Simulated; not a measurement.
All-electron atom: W+ in [Xe] 4f14 5d4 6s1 (the NIST ground configuration).

Calculated with a radial shooting solver on a logarithmic mesh with Libxc functionals: Dirac Kohn-Sham, OLYP, spin-unpolarised, spherical densities, finite nucleus; open shells are shared between the two j in proportion to 2j + 1; Fermi nuclear charge, rms radius 5.3658 fm.

Energy parts (eV):
total: -439975.49
kinetic: 495443.04
electron-nucleus: -1098216.36
Hartree: 171801.39
exchange-correlation: -9003.57

Orbitals (lengths in bohr, moments of r in powers of bohr; <r^-3> diverges for s and p1/2; r(max) is where P^2 peaks):
orbital  occ.  eigenvalue (eV)  <r^-3>       <r^4>      <r>   r(max)  small-component weight
1s1/2       2        -69373.38       -   5.825e-07  0.01835  0.01146                7.78e-02
2s1/2       2        -11978.90       -  0.00008709  0.07695  0.06588                1.76e-02
2p1/2       2        -11458.75       -  0.00005244  0.06365  0.04897                1.77e-02
2p3/2       4        -10106.38   16320  0.00007638  0.07161  0.05580                1.60e-02
3s1/2       2        -2765.350       -    0.003217   0.2006   0.1855                5.81e-03
3p1/2       2        -2533.132       -    0.002838   0.1905   0.1737                5.76e-03
3p3/2       4        -2240.561    3694    0.003750   0.2053   0.1877                5.26e-03
3d3/2       4        -1849.025   639.4    0.002543   0.1796   0.1470                5.15e-03
3d5/2       6        -1785.303   543.8    0.002769   0.1841   0.1508                5.01e-03
4s1/2       2        -576.4590       -     0.07566   0.4493   0.4210                1.92e-03
4p1/2       2        -480.0371       -     0.08264   0.4544   0.4207                1.83e-03
4p3/2       4        -412.1370   857.6      0.1094   0.4877   0.4503                1.64e-03
4d3/2       4        -253.5952   130.1      0.1405   0.5043   0.4468                1.44e-03
4d5/2       6        -241.0624   108.3      0.1536   0.5157   0.4562                1.39e-03
5s1/2       2         -86.5034       -       2.418    1.067   0.9632                4.27e-04
5p1/2       2         -57.9147       -       3.764    1.175    1.033                3.51e-04
5p3/2       4         -48.0469   122.1       5.318    1.278    1.117                3.00e-04
4f5/2       6         -42.3979   19.75      0.4878   0.6011   0.4254                9.86e-04
4f7/2       8         -40.1440   18.80      0.5260   0.6107   0.4304                9.64e-04
5d3/2     1.6         -12.0510   8.642       36.72    1.906    1.450                1.38e-04
6s1/2       1         -11.7869       -       160.9    2.991    2.562                5.65e-05
5d5/2     2.4         -11.2500   6.915       43.33    1.979    1.495                1.28e-04

The highest occupied level is 5d5/2 at -11.250 eV. The density falls to 0.001 e/bohr^3 at r = 4.31 bohr. For comparison, the ionisation energy in NIST's Atomic Spectra Database is 16.4 eV (semi-empirical). In exact Kohn-Sham theory the highest level is minus the ionisation energy, but local and semilocal functionals leave it too shallow, through self-interaction and a potential that decays too fast; potentials with the right tail come closer. Summed over all electrons, <r^2> = 53.79 bohr^2, which gives a Langevin (diamagnetic) susceptibility term of -42.6 x 10^-6 cm^3/mol.

Run on one thread of a shared host, so times are rough (Arm Neoverse N1): 0.23 s of CPU time, 0.23 s wall, 15 iterations on 2360 mesh points.

Beside tabulated values, note that spin-unpolarised runs miss the spin-polarisation part of the exchange energy of open shells.
